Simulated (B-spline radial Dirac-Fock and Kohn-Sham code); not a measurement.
# Compton profile of Mt¹⁰¹⁺

System: meitnerium as Mt¹⁰¹⁺ in the configuration [He] 2s2 2p4 (predicted ground configuration).

Level of theory: the impulse approximation on configuration-average Dirac-Fock orbitals; a radial atomic solver. pz is in atomic units of momentum; subshell profiles are per electron, for a selection of subshells; open shells are spread over both j values by their weights.

```
 pz   J total   J 2s1/2   J 2p1/2   J 2p3/2
  0   0.09484    0.0197   0.00918    0.0121
1.8   0.09462    0.0196   0.00918    0.0121
  2   0.09457    0.0196   0.00918    0.0121
2.5   0.09442    0.0195   0.00918    0.0121
  3   0.09423    0.0194   0.00918    0.0121
  4   0.09376    0.0192   0.00918    0.0121
  5   0.09316    0.0189   0.00918    0.0121
  7   0.09157    0.0182   0.00917    0.0120
 10   0.08827    0.0167   0.00914    0.0120
 15   0.08069    0.0136   0.00900    0.0116
 20   0.07129    0.0104   0.00868    0.0108
 30   0.05124   0.00494   0.00747   0.00821
 40   0.03469   0.00199   0.00582   0.00539
 60   0.01646  0.000511   0.00293   0.00185
100  0.005738  0.000413  0.000669  0.000208
```

J(0) = 0.09484. The 2s1/2 subshell gives the largest part, 42 %.

Mean momentum ⟨p⟩ by subshell (a.u.): 1s1/2 164, 2s1/2 58.9, 2p1/2 74.8, 2p3/2 52.1.

Values without a named source are computed, but for edge energies of neutral atoms, which are taken from tables.
